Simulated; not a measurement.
A set of 12 reactions (ligand exchange), with CCSD(T)/CBS values in kJ/mol:

```json
{"reaction": "`BNC[TeH]` + `[OH][Al]([Cl])[Cl]` → `B[O][Al]([Cl])[Cl]` + `NC[TeH]`", "ΔE": "24.6"}
{"reaction": "`C[O][SnH]([Cl])[O][SiH3]` + CH₃SH → `C[O][SnH]([Cl])[S]C` + `O[SiH3]`", "ΔE": "-17.1"}
{"reaction": "`CC(C)=N[SiH3]` + `C=C[Si](N)(O)F` → `C=C[Si](N)(F)O[SiH3]` + `CC(C)=N`", "ΔE": "-77.0"}
{"reaction": "`CC[SiH2]P` + `[OH][SbH2]` → `P[O][SbH2]` + `CC[SiH3]`", "ΔE": "33.0"}
{"reaction": "`N[SiH2][AlH][SiH2]S` + `N[SiH](F)S` → `N[SiH2]S[SiH](N)F` + `[AlH2][SiH2]S`", "ΔE": "-60.3"}
{"reaction": "`F[Si](F)(F)Br` + `F[Si](F)(F)S` → `F[Si](F)(F)S[Si](F)(F)F` + HBr", "ΔE": "33.9"}
{"reaction": "`[NH2][Ge][Cl]` + CH₃SH → `C[S][Ge][NH2]` + HCl", "ΔE": "31.2"}
{"reaction": "`FC[C]1=[C]([SiH3])[AlH]1` + `O[SiH2]F` → `F[SiH2]O[SiH3]` + `FC[C]1=[CH][AlH]1`", "ΔE": "-80.8"}
{"reaction": "`C[N](C)[In]([SH])[N](C)C` + `CNC` → `C[N](C)[In]([N](C)C)[N](C)C` + H₂S", "ΔE": "93.4"}
{"reaction": "`B/C(O)=C/C` + `CB[SiH2]S` → `BS[SiH2]BC` + `C/C=C/O`", "ΔE": "-54.3"}
{"reaction": "`C=C(N)SBO` + CH₃OH → `COBO` + `C=C(N)S`", "ΔE": "-46.3"}
{"reaction": "`BB(C)C` + `C1N[SiH2]1` → `BN1C[SiH2]1` + `CBC`", "ΔE": "-156.8"}
```

Computed with an electronic-structure code on PBE0-D4/def2-TZVP structures; ΔE is electronic, products minus reactants. CCSD(T)/CBS adds triple-zeta CCSD(T) − MP2 to the extrapolated MP2 energy (def2 sets, frozen cores). This one scheme is used for every species. Double bonds are as drawn, so ΔE can hold a change between cis and trans. DFT in def2-TZVPP. B3LYP here is the variant with VWN-RPA as its local correlation; programs differ in this. def2 core potentials past Kr. For Br, Ge, In, Sb, Sn, Te outer-core shells are correlated without core-valence functions, which leaves a few kJ/mol of doubt a bond. Scalar relativity is left out up to krypton. One conformer a species, not always the lowest. Close contacts that the SMILES don't draw, and that count in the energies: S···Al 2.50 Å in `N[SiH2][AlH][SiH2]S`.

**Question.** Give the mean, mean absolute and largest difference (level minus CCSD(T)/CBS, kJ/mol) for: PBE-D4, B3LYP-D4, ωB97M-V, B2PLYP, PBE, PBE0, B3LYP, HF/def2-TZVPP, MP2/def2-TZVPP, SCS-MP2/def2-TZVPP, CCSD(T)/def2-TZVPP, HF/def2-QZVPP, MP2/def2-QZVPP, HF/CBS(def2). (Estimate.)

**Answer.** Computed: 
| level | mean | mean absolute | largest |
| --- | --- | --- | --- |
| PBE-D4 | 5.8 | 9.3 | 21.0 |
| B3LYP-D4 | -1.1 | 3.6 | -6.7 |
| ωB97M-V | 0.3 | 3.0 | 7.5 |
| B2PLYP | -0.7 | 4.0 | 8.9 |
| PBE | 6.7 | 8.7 | 24.3 |
| PBE0 | 4.7 | 6.2 | 17.6 |
| B3LYP | 0.3 | 6.3 | 14.9 |
| HF/def2-TZVPP | -6.7 | 19.2 | -28.7 |
| MP2/def2-TZVPP | -1.3 | 2.9 | -9.0 |
| SCS-MP2/def2-TZVPP | -2.7 | 4.2 | -9.3 |
| CCSD(T)/def2-TZVPP | -0.1 | 1.2 | 3.5 |
| HF/def2-QZVPP | -7.2 | 20.3 | -31.3 |
| MP2/def2-QZVPP | -1.4 | 2.8 | -7.7 |
| HF/CBS(def2) | -7.3 | 20.4 | -31.7 |

The largest T1 diagnostic in the set is 0.015, for `P[O][SbH2]` (customary mark 0.02).

CCSD(T)/CBS is a level of theory with its own doubt, and the functionals carry their triple-zeta basis error, so these figures describe this set and don't rank the functionals.

Wall times of runs on species here (2 to 28 atoms): PBE-D4/def2-TZVPP single point (47 runs), 0.2 to 7.5 s each on 2 to 4 threads, plus one NVIDIA H100 GPU for 7 of the runs; B3LYP-D4/def2-TZVPP single point (47 runs), 0.25 to 11 s each on 2 to 4 threads, plus one NVIDIA H100 GPU for 7 of the runs; wB97M-V/def2-TZVPP single point (47 runs), 0.7 to 24 s each on 2 to 4 threads, plus one NVIDIA H100 GPU for 7 of the runs; CCSD(T)/def2-QZVPP single point (6 runs), 0.95 to 87 s each on 2 to 4 threads, plus one NVIDIA H100 GPU for one of the runs; PBE0-D4/def2-TZVP relaxation (47 runs), 0.6 s to 3 min each on 2 to 4 threads, plus one NVIDIA H100 GPU for 8 of the runs; PBE0-D4/def2-TZVP vibrational analysis (34 runs), 1.5 s to 4.8 min each on 2 to 4 threads, plus one NVIDIA H100 GPU for one of the runs. They ran on various AMD EPYC, Arm Neoverse and Intel Xeon processors (where recorded). Some hosts and some GPUs were shared, and the program was a development build.
